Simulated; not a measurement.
The numbers below are computed, except where a source is named.
N I, configuration [He] 2s2 2p3. Level of theory: non-relativistic Kohn-Sham, PBE, spin-polarised, spherical densities, point nucleus; open shells are filled with parallel spins first (a radial shooting solver on a logarithmic mesh with Libxc functionals).

Local quantities along the radius. ELF = 1/(1 + alpha^2) is the electron localisation function; alpha = (tau - tau_W)/tau_unif compares the Pauli kinetic energy density with that of the uniform gas (summed over spins).

r (bohr),ELF,alpha
0.007148,1.000,0.002111
0.007995,1.000,0.002145
0.008871,1.000,0.002181
0.009922,1.000,0.002225
0.01101,1.000,0.002271
0.01231,1.000,0.002329
0.01366,1.000,0.002389
0.01528,1.000,0.002465
0.01696,1.000,0.002545
0.01897,1.000,0.002645
0.02105,1.000,0.002753
0.02354,1.000,0.002889
0.02612,1.000,0.003037
0.02922,1.000,0.003225
0.03268,1.000,0.003450
0.03626,1.000,0.003701
0.04056,1.000,0.004027
0.04501,1.000,0.004396
0.05034,1.000,0.004885
0.05586,1.000,0.005451
0.06248,1.000,0.006222
0.06932,1.000,0.007137
0.07754,1.000,0.008422
0.08604,1.000,0.01000
0.09623,1.000,0.01230
0.1068,1.000,0.01524
0.1194,1.000,0.01973
0.1336,0.999,0.02634
0.1482,0.999,0.03551
0.1658,0.997,0.05075
0.184,0.995,0.07322
0.2058,0.987,0.1131
0.2283,0.970,0.1756
0.2554,0.921,0.2926
0.2834,0.811,0.4820
0.317,0.592,0.8307
0.3517,0.358,1.340
0.3934,0.192,2.053
0.44,0.124,2.662
0.4882,0.116,2.766
0.5461,0.160,2.295
0.6059,0.271,1.641
0.6778,0.469,1.065
0.752,0.651,0.7316
0.8412,0.779,0.5334
0.9334,0.840,0.4360
1.044,0.873,0.3821
1.158,0.885,0.3600
1.296,0.887,0.3565
1.438,0.880,0.3690
1.608,0.862,0.3999
1.799,0.830,0.4523
1.996,0.783,0.5261
2.232,0.707,0.6435
2.477,0.608,0.8030
2.771,0.473,1.056
3.074,0.336,1.405
3.438,0.204,1.974
3.815,0.114,2.793
4.268,0.053,4.216
4.735,0.024,6.443
5.296,0.009,10.74
5.877,0.003,18.33
6.573,0.001,35.11

On this mesh the ELF has minima near r = 0.49 bohr, which separate the shells, and maxima near 1.3 (0.89).

Cost: the calculation behind this took 0.16 s on one thread of Arm Neoverse N1. The host was shared, so the time is rough.
